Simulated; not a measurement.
Reactions of C3H6Si, SMILES `C=C=C[SiH3]`.

Gas-phase electronic energies from the program, PBE0-D4/def2-TZVP geometries. CCSD(T)/CBS is the MP2 limit (def2-TZVPP, def2-QZVPP) plus CCSD(T) − MP2 in def2-TZVPP, frozen cores. This one scheme is used for every species. Elements past krypton have def2 core potentials. For Cd outer-core shells are correlated without core-valence functions, which leaves a few kJ/mol of doubt a bond. One conformer a species, not always the lowest.

Task: Order these by ΔE at CCSD(T)/CBS, lowest first. (An estimate is asked.)
A. `C=C=C[SiH3]` + `[OH][Cd][Cl]` → `[SiH3][O][Cd][Cl]` + `C=C=C`
B. `C=C=C[SiH3]` + H₂O → `C=C=CO` + SiH₄
C. `C=C=C[SiH3]` → `C#CC[SiH3]`
D. `C=C=C[SiH3]` + `C=[CH][AlH][CH3]` → `C=[CH][AlH][CH2][SiH3]` + `C=C=C`
E. `C=C=C[SiH3]` + H–F → `C=C=CF` + SiH₄
F. `C=C=C[SiH3]` → `CC#C[SiH3]`
G. `C=C=C[SiH3]` + `NC[SiH2]S` → `NC[SiH2]S[SiH3]` + `C=C=C`
H. `C=C=C[SiH3]` → `C[SiH]1C=C1`

Result: A (-22.3 kcal/mol), G (-12.2 kcal/mol), F (-8.0 kcal/mol), H (-4.3 kcal/mol), D (-0.2 kcal/mol), C (+2.6 kcal/mol), B (+23.0 kcal/mol), E (+27.5 kcal/mol).

Largest T1 diagnostic: 0.015, for `[OH][Cd][Cl]`.

Wall times of runs on species here: PBE0-D4/def2-TZVP vibrational analysis (13 runs), 0.8 s to 2.9 min each. They ran on 2 to 4 threads of AMD EPYC 9R14 or Arm Neoverse V1 (where recorded). Some shared hosts; development build.
